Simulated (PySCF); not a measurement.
A mixed set of molecules. Computed with TDDFT CAM-B3LYP/def2-SVPD, vertical, gas phase, core orbitals frozen in the response in PySCF 2.14.0, density-fitted response routines. Geometries: PBE0-D3(BJ)/def2-SVP; one conformer of each isolated species. Triplets are in the Tamm–Dancoff approximation.

Question: Rank by computed S1–T1 gap, lowest first.
A. `C#CCC(=C)c1cncn1[SiH3]`
B. `[SiH3]O[SiH2]Oc1ccccc1`
C. `CC1=NNC[C@H]1C`
D. `C=C(C)C#Cc1nccn1[SiH3]`
E. `CN[SiH2]F`
F. `FC1=NN=NC=C1`

Answer: E (0.19 eV), F (1.00 eV), B (1.21 eV), D (1.55 eV), A (1.75 eV), C (1.94 eV).

```csv
SMILES,S1−T1 (eV),S1 (eV),T1 (eV),S1 mainly,T1 mainly,f(S1)
CN[SiH2]F,0.19,5.82,5.63,H→L (94%),H→L (89%),0.000
Fc1ccnnn1,1.00,3.70,2.70,H→L (97%),H→L (88%),0.005
[SiH3]O[SiH2]Oc1ccccc1,1.21,5.24,4.03,H→L (75%),H→L+2 (59%),0.021
C=C(C)C#Cc1nccn1[SiH3],1.55,4.46,2.92,H→L (92%),H→L (84%),0.567
C#CCC(=C)c1cncn1[SiH3],1.75,5.05,3.29,H→L (97%),H→L (87%),0.288
CC1=NNC[C@H]1C,1.94,5.69,3.75,H→L (55%),H→L+1 (60%),0.144
```

H and L stand for HOMO and LUMO. For `[SiH3]O[SiH2]Oc1ccccc1` and `CC1=NNC[C@H]1C` the leading configurations of S1 and T1 differ. Singlets come from full response and triplets from the Tamm–Dancoff approximation.

Without π bonds the low states are Rydberg-like; a valence basis with one diffuse set may place them up to an eV too high.

Timing: 6 timed runs behind this (TDDFT CAM-B3LYP/def2-SVPD; inputs of 9 to 21 atoms) needed 18 s to 6 min of wall time each (median 1.8 min), on one thread of Arm Neoverse V2 (where recorded). Some hosts were shared with other jobs, which can slow a run.
